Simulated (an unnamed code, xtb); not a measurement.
One start relaxed at several levels (xtb for GFN2-xTB, else the unnamed code in def2-TZVP; the unnamed code runs restricted): C2H8Cl2Si2, drawn as ClCC[SiH2][SiH2]Cl.

```xyz
14

C     -0.2727    -1.8766     1.2170
Cl    -1.2660    -1.2812     2.5756
Cl    -1.6616     2.2789    -1.9608
Si     0.3602     1.9372    -1.5390
Si     0.5253     0.6782     0.2962
C     -0.3681    -0.9473     0.0081
H     -0.6489    -2.8815     0.9316
H      0.7831    -1.9831     1.5457
H      0.9849     1.2339    -2.6691
H      1.0420     3.2208    -1.3167
H      1.9428     0.4168     0.5858
H     -0.0875     1.3899     1.4274
H      0.0996    -1.4424    -0.8687
H     -1.4330    -0.7436    -0.2329
```
Charge 0, spin multiplicity 1.

Bonds are judged by distance (1.2 times the sum of covalent radii, 1.32 for bridging hydrogen, 1.5 where pieces are held stiffly; atoms across a flat four-ring of two O, N, S or halogen bridges, and doubly bridged s-block atoms, are not joined).

```
level                                                   first stationary point  lowering from it (kcal/mol)  final structure  point group  Cl–Si bonds (Å)  C–C bonds (Å)  C–Cl bonds (Å)  lowest mode (cm⁻¹)  rough cost (core-s, shared machine)
--------  --------------------------------------------------------------------  ---------------------------  ---------------  -----------  ---------------  -------------  --------------  ------------------  -----------------------------------
GFN2-xTB  very flat minimum (lowest mode 7 cm⁻¹; its symmetry is not resolved)                          0.0       same bonds           C1            2.028          1.514           1.782                   7                                    -
PBE                                                                    minimum                          0.0       same bonds           C1            2.086          1.522           1.808                  24                                 1000
PBE0                                                                   minimum                          0.0       same bonds           C1            2.070          1.515           1.788                  24                                 2000
```

GFN2-xTB: Another start of this set ends 31.8 kcal/mol lower at this level (C[Si@H](Cl)C[SiH2]Cl; C1).
PBE: Another start of this set ends 52.0 kcal/mol lower at this level (C[SiH2][Si](C)(Cl)Cl; C1).
PBE0: Another start of this set ends 53.0 kcal/mol lower at this level (C[Si@H](Cl)C[SiH2]Cl; C1).
